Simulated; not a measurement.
Species: Lv I. Configuration: [Rn] 5f14 6d10 7s1 7p5 (a chosen configuration; the ground configuration is not known).

Method: scalar-relativistic Kohn-Sham, PBE, spin-polarised, spherical densities, finite nucleus; open shells are filled with parallel spins first (spin-orbit coupling, left out, can overturn this in heavy ions); Fermi nuclear charge, rms radius 6.12 fm (estimated from 0.836 A^(1/3) + 0.57 fm); computed with a radial shooting solver on a logarithmic mesh with Libxc functionals.

Energy parts (hartree):
total: -51644.5819
kinetic: 70713.6499
electron-nucleus: -139725.5968
Hartree: 18098.1892
exchange-correlation: -730.8241

Orbitals (lengths in bohr, moments of r in powers of bohr; r(max) is where P^2 peaks):
| orbital | occ. | eigenvalue (hartree) | r(max) |
|---|---|---|---|
| 1s up | 1 | -7790.832 | 0.004747 |
| 1s down | 1 | -7790.831 | 0.004747 |
| 2s up | 1 | -1615.713 | 0.03187 |
| 2s down | 1 | -1615.712 | 0.03187 |
| 2p up | 3 | -1180.312 | 0.03033 |
| 2p down | 3 | -1180.311 | 0.03033 |
| 3s up | 1 | -437.2134 | 0.09304 |
| 3s down | 1 | -437.2126 | 0.09304 |
| 3p up | 3 | -321.6737 | 0.1030 |
| 3p down | 3 | -321.6729 | 0.1030 |
| 3d up | 5 | -256.8010 | 0.08572 |
| 3d down | 5 | -256.8003 | 0.08572 |
| 4s up | 1 | -127.5252 | 0.2066 |
| 4s down | 1 | -127.5240 | 0.2066 |
| 4p up | 3 | -90.21014 | 0.2347 |
| 4p down | 3 | -90.20887 | 0.2347 |
| 4d up | 5 | -65.57431 | 0.2379 |
| 4d down | 5 | -65.57295 | 0.2379 |
| 4f up | 7 | -43.40871 | 0.1998 |
| 4f down | 7 | -43.40743 | 0.1998 |
| 5s up | 1 | -34.58386 | 0.4100 |
| 5s down | 1 | -34.58200 | 0.4100 |
| 5p up | 3 | -22.04994 | 0.4750 |
| 5p down | 3 | -22.04796 | 0.4750 |
| 5d up | 5 | -12.94622 | 0.5212 |
| 5d down | 5 | -12.94362 | 0.5211 |
| 6s up | 1 | -7.10191 | 0.7997 |
| 6s down | 1 | -7.09762 | 0.7998 |
| 5f up | 7 | -4.70903 | 0.5658 |
| 5f down | 7 | -4.70580 | 0.5657 |
| 6p up | 3 | -3.55180 | 0.9735 |
| 6p down | 3 | -3.54506 | 0.9734 |
| 6d up | 5 | -1.04981 | 1.214 |
| 6d down | 5 | -1.02983 | 1.210 |
| 7s up | 1 | -0.85843 | 1.731 |
| 7s down | 0 | -0.81915 | 1.723 |
| 7p up | 3 | -0.23376 | 2.439 |
| 7p down | 2 | -0.20008 | 2.466 |

The highest occupied level is 7p down at -5.445 eV. The configuration is held as typed, so some empty levels lie below it. The electron density at the nucleus is 5.916e+07 e/bohr^3 (large components only). The density falls to 0.001 e/bohr^3 at r = 4.94 bohr. Summed over all electrons, <r^2> = 99.13 bohr^2, which gives a Langevin (diamagnetic) susceptibility term of -78.5 x 10^-6 cm^3/mol. The spin density at the nucleus is 4149 e/bohr^3 (1s 11, 2s 5, 3s 2, 4s 0, 5s 3, 6s 1, 7s 4127). Spin moment in Bohr magnetons: 2.

Time and hardware: the calculation behind this needed 0.52 s of wall time on one thread (processor not recorded).
